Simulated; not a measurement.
Values are calculated unless marked as measured or tabulated.
Md+, 100 electrons, occupied as [Xe] 4f14 5d10 5f13 6s1.75 6p6 7s1 7p0.25 (fractional occupations, a model configuration). Code: a radial shooting solver on a logarithmic mesh with Libxc functionals. Model: scalar-relativistic Kohn-Sham, LDA (Slater exchange, VWN5 correlation), spin-polarised, spherical densities, point nucleus; open shells are filled with parallel spins first (spin-orbit coupling, left out, can overturn this in heavy ions).

X-ray form factor f0, the Fourier transform of the density (f0(0) = 100):

| sin(theta)/lambda (1/angstrom) | f0 (electrons) |
|---|---|
| 0.05 | 98.767 |
| 0.1 | 95.586 |
| 0.15 | 91.333 |
| 0.2 | 86.592 |
| 0.25 | 81.711 |
| 0.3 | 76.937 |
| 0.4 | 68.291 |
| 0.5 | 61.117 |
| 0.6 | 55.235 |
| 0.8 | 46.203 |
| 1 | 39.588 |
| 1.25 | 33.341 |
| 1.5 | 28.326 |
| 2 | 20.624 |

Run time: the calculation behind this took 0.54 s (wall time) on one thread of Arm Neoverse N1. The host was shared with other jobs, which can slow a run.
